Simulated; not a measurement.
`[SiH3][SiH]1OC[SiH2]1` + H₂ → `C1O[SiH2][SiH2]1` + SiH₄  (hydrogenolysis of the Si–Si bond)

Isolated molecules relaxed with PBE0-D4/def2-TZVP; ΔE leaves out vibrations. CBS: MP2 limit from def2 TZ/QZ plus the TZ coupled-cluster correction, frozen cores. This one scheme is used for every species. DFT in def2-TZVPP.

```tsv
species	r2SCAN0-D4 energy (Eh)
`[SiH3][SiH]1OC[SiH2]1`	-986.52363
H₂	-1.17055
`C1O[SiH2][SiH2]1`	-695.84810
SiH₄	-291.85203
```

(1) Work out ΔE.

Largest T1 diagnostic among the species: 0.014.

Answers

(1) ΔE = (-695.84810) + (-291.85203) − (-986.52363) − (-1.17055) = -0.00595 Eh = -15.6 kJ/mol. CCSD(T)/CBS gives -17.6 kJ/mol.

In def2-TZVPP, CCSD(T) changes the Hartree–Fock value by +30.0 kJ/mol (the triples alone add +5.8 kJ/mol) and MP2 changes it by +30.7 kJ/mol. From PBE to PBE0 (25 % exact exchange), in def2-TZVPP and without D4, ΔE moves by −6.4 kJ/mol.

Wall times of runs on species here: PBE0-D4/def2-TZVP vibrational analysis (4 runs), 0.15 s to 3.1 min each. They ran on 2 to 4 threads of Arm Neoverse V1 (where recorded). Some shared hosts; development build.
